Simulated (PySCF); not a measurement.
PySCF was given this input:
```python
from pyscf import gto, scf

mol = gto.Mole()
mol.atom = '''
    Sb   -0.00000000   -0.00000000   -1.34486088
    Sb    0.00000000    0.00000000    2.15177741
'''
mol.basis = 'def2-sv(p)'
mol.ecp = {'Sb': 'def2-sv(p)'}
mol.charge = 1
mol.spin = 1
mol.verbose = 4
mol.build()

mf = scf.UHF(mol)
mf.kernel()
```

What does this run give for the Mulliken (on the basis functions themselves) charges in atom order, HOMO energy, <S^2>, nuclear repulsion energy?


```
Quantity                                                                        Result
------------------------------------------------------------------  ------------------
Mulliken (on the basis functions themselves) charges in atom order  Sb1 0.50, Sb2 0.50
HOMO energy                                                                  -11.73 eV
<S^2>                                                                            0.754
nuclear repulsion energy                                                    80.0583 Eh
```

These values belong to the state on which the SCF converged, which isn't shown to be the lowest.
